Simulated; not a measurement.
Consider the formal exchange of groups at a B–C bond: `CCC[BH][AlH2]` + `CNCO` → `OC[BH][AlH2]` + `CCCNC`.

Computed with an electronic-structure code on PBE0-D4/def2-TZVP structures; ΔE is electronic, products minus reactants. CBS: MP2 limit from def2 TZ/QZ plus the TZ coupled-cluster correction, frozen cores. Functionals use def2-TZVPP. B3LYP here is the variant with VWN-RPA as its local correlation; programs differ in this. HSE06 is defined as in plane-wave codes. Each species was taken in one conformer, which may not be the lowest.

| level | ΔE (kJ/mol) | difference from CCSD(T)/CBS |
| --- | --- | --- |
| r2SCAN-D4 | 31.0 | 1.2 |
| HSE06-D4 | 30.9 | 1.1 |
| CAM-B3LYP-D4 | 28.2 | -1.6 |
| revPBE | 27.4 | -2.4 |
| BLYP | 24.7 | -5.1 |
| B3LYP | 26.4 | -3.4 |
| HSE06 | 30.0 | 0.2 |
| LC-ωPBE | 29.8 | 0.0 |
| CCSD(T)/def2-TZVPP | 30.8 | 1.0 |
| CCSD/CBS(def2) | 29.1 | -0.7 |
| CCSD(T)/CBS | 29.8 | 0 |

Largest T1 diagnostic among the species: 0.011.

Leaving LDA and LC-ωPBE aside and taking each functional with its dispersion term where it has one, the values, not all of them listed here, spread over 5.4 kJ/mol, from BLYP-D4 to r2SCAN0-D4. From BLYP to BHLYP (50 % exact exchange), in def2-TZVPP and without D4, ΔE moves by +3.1 kJ/mol.

CCSD(T)/CBS has its own doubt, a few kJ/mol and more with outer-core shells, so smaller differences from it don't rank the levels.

Wall times of runs on species here (10 to 16 atoms): BLYP-D4/def2-TZVPP single point (4 runs), 1.9 to 2.8 s each; CCSD(T)/def2-TZVPP single point (4 runs), 90 s to 14 min each. They ran on 2 to 4 threads of various Arm Neoverse and Intel Xeon processors (where recorded). Some hosts were shared, so the times are rough. The program was a development build.
